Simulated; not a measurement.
Pa+, 90 electrons, occupied as [Rn] 5f2 7s2. Method: Dirac Kohn-Sham, PBEsol, spin-unpolarised, spherical densities, point nucleus; open shells fill j = l - 1/2 first; computed with a radial shooting solver on a logarithmic mesh with Libxc functionals.

Normalised radial functions P(r) = r R(r) (large component), r in bohr:

```
   r/bohr * 6d3/2 (the largest magnitude, 0.637, reaches the edge; | marks zero)
 0.001949                             *
 0.002684                             *
 0.003697                             *
  0.00505                             *
 0.006955                             *
 0.009502                             *
  0.01309                             *
  0.01788                             |*
  0.02462                             |*
   0.0339                             | *
  0.04632                             |   *
  0.06378                             |    *
  0.08714                             |     *
     0.12                             |   *
   0.1653                            *|
   0.2258                      *      |
   0.3109                      *      |
   0.4247                             |*
   0.5849                             |          *
   0.8055                             |          *
      1.1                            *|
    1.515           *                 |
     2.07  *                          |
    2.851   *                         |
    3.895           *                 |
    5.364                     *       |
    7.387                           * |
    10.09                             *
```

6d3/2 (empty): eigenvalue -8.985 eV, 3 radial nodes at r = 0.154, 0.416, 1.08 bohr, <r> = 2.87 bohr, 90 % of the charge inside 4.35 bohr.

Run time: the run behind this took 0.27 s (wall time) on one thread (processor not recorded).
